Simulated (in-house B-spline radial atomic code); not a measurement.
Ionisation energies with and without relativity, with size and susceptibility from the Dirac run. Dirac energy differences include first-order Breit, QED and recoil terms. NIST's values go from ground level to ground level; the uncertainty of those that are theory runs from under 0.1 % in few-electron ions to several per cent in heavy many-electron ones. Computed with a radial B-spline atomic code at the basis-set limit: non-relativistic Hartree-Fock and Dirac-Hartree-Fock, averages of the configuration (point nuclei without relativity, finite nuclei with it).

```json
{"ion": "B4+", "configuration": "1s1", "configuration after": "bare", "ionisation non-relativistic (eV)": "340.1", "ionisation Dirac Breit and QED (eV)": "340.2", "tabulated value (eV)": "340.226", "tabulated kind": "tabulated theory", "radius at density 0.001 (bohr)": "1.059", "diamagnetic susceptibility (10⁻⁶ cm³/mol)": "-0.094965"}
{"ion": "Mg4+", "configuration": "[He] 2s2 2p4", "configuration after": "[He] 2s2 2p3", "ionisation non-relativistic (eV)": "144.4", "ionisation Dirac Breit and QED (eV)": "144.4", "tabulated value (eV)": "141.33", "tabulated kind": "semi-empirical", "radius at density 0.001 (bohr)": "1.875", "diamagnetic susceptibility (10⁻⁶ cm³/mol)": "-2.2546"}
{"ion": "Ni4+", "configuration": "[Ar] 3d6", "configuration after": "[Ar] 3d5", "ionisation non-relativistic (eV)": "78.5", "ionisation Dirac Breit and QED (eV)": "78.1", "tabulated value (eV)": "76.06", "tabulated kind": "semi-empirical", "radius at density 0.001 (bohr)": "2.419", "diamagnetic susceptibility (10⁻⁶ cm³/mol)": "-8.6128"}
{"ion": "Te4+", "configuration": "[Kr] 4d10 5s2", "configuration after": "[Kr] 4d10 5s1", "ionisation non-relativistic (eV)": "54.3", "ionisation Dirac Breit and QED (eV)": "56.2", "tabulated value (eV)": "59.3", "tabulated kind": "measured", "radius at density 0.001 (bohr)": "3.284", "diamagnetic susceptibility (10⁻⁶ cm³/mol)": "-21.228"}
{"ion": "Ir4+", "configuration": "[Xe] 4f14 5d5", "configuration after": "[Xe] 4f14 5d4", "ionisation non-relativistic (eV)": "57.7", "ionisation Dirac Breit and QED (eV)": "56.2", "tabulated value (eV)": "57", "tabulated kind": "tabulated theory", "radius at density 0.001 (bohr)": "3.149", "diamagnetic susceptibility (10⁻⁶ cm³/mol)": "-26.173"}
{"ion": "Es4+", "configuration": "[Rn] 5f9", "configuration after": "[Rn] 5f8", "ionisation non-relativistic (eV)": "66.3", "ionisation Dirac Breit and QED (eV)": "55.8", "tabulated value (eV)": "54.1", "tabulated kind": "tabulated theory", "radius at density 0.001 (bohr)": "3.19", "diamagnetic susceptibility (10⁻⁶ cm³/mol)": "-35.5"}
{"ion": "Sg4+", "configuration": "[Rn] 5f14 6d2", "configuration after": "[Rn] 5f14 6d1", "ionisation non-relativistic (eV)": "47.1", "ionisation Dirac Breit and QED (eV)": "44.8", "tabulated value (eV)": "47.2", "tabulated kind": "semi-empirical", "radius at density 0.001 (bohr)": "3.376", "diamagnetic susceptibility (10⁻⁶ cm³/mol)": "-36.261"}
```

Time and hardware: 26 timed runs behind this needed 0.01 to 2.1 s of wall time each (median 0.16 s), on one thread (processor not recorded).
